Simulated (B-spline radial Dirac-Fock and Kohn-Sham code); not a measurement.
Level of theory: Dirac-Fock ΔSCF + Breit + QED; a B-spline atomic structure program. Correlation energy is missing from these numbers.

Question: Identify the element and charge state from the binding energies below (tabulated ground configuration; the least bound level is included).

```tsv
level	binding energy (eV)
1s	13835.6
2s	2148.9
2p1/2	1958.7
2p3/2	1911.9
3s	572.2
3p3/2	494.5
3d	387.7
```

Answer: Br¹²⁺: Z = 35 with 23 electrons, [Ar] 3d5. The hydrogen-like estimate √(E/Ry) = 31.9 for the K level lies 3.1 below Z; the outermost level, at 387.7 eV, points to the charge.

Question: An atom or ion in its tabulated ground configuration has these computed binding energies (the last is its least bound level). Which is it?

```csv
level,binding energy (eV)
K,138828.1
N2,2125.5
N5,1400.0
N6,994.5
O3,671.2
O4,541.0
P1,398.6
```

Answer: Es¹⁹⁺: Z = 99 with 80 electrons, [Xe] 4f14 5d10 6s2. The hydrogen-like estimate √(E/Ry) = 101.0 for the K level lies 2.0 above Z (screening lowers it, relativity raises it); the outermost level, at 398.6 eV, points to the charge.

Question: Identify the element and charge state from the binding energies below (tabulated ground configuration; the least bound level is included).

```csv
level,binding energy (eV)
K,78760.8
L1,14251.6
L3,11928.1
M4,2559.9
M5,2479.3
N5,664.1
O1,410.5
```

Answer: Pt¹⁶⁺: Z = 78 with 62 electrons, [Kr] 4d10 4f14 5s2. The hydrogen-like estimate √(E/Ry) = 76.1 for the K level lies 1.9 below Z (screening lowers it, relativity raises it); the outermost level, at 410.5 eV, points to the charge.

Question: Identify the element and charge state from the binding energies below (tabulated ground configuration; the least bound level is included).

```csv
level,binding energy (eV)
1s,125188.2
2p1/2,23169.6
4p3/2,1389.0
4f7/2,667.1
5d5/2,315.6
5f,195.0
6p,193.5
```

Answer: Am¹²⁺: Z = 95 with 83 electrons, [Xe] 4f14 5d10 5f1 6s2 6p2. The hydrogen-like estimate √(E/Ry) = 95.9 for the K level lies 0.9 above Z (screening lowers it, relativity raises it); the outermost level, at 193.5 eV, points to the charge.

Question: An atom or ion in its tabulated ground configuration has these computed binding energies (the last is its least bound level). Which is it?

```
level  binding energy (eV)
    K             112875.0
   L2              20592.8
   L3              17009.8
   M1               5648.7
   N3               1283.5
   O2                505.2
 O4,5                346.3
```

Answer: Pa¹⁵⁺: Z = 91 with 76 electrons, [Xe] 4f14 5d8. The hydrogen-like estimate √(E/Ry) = 91.1 for the K level lies 0.1 above Z (screening lowers it, relativity raises it); the outermost level, at 346.3 eV, points to the charge.
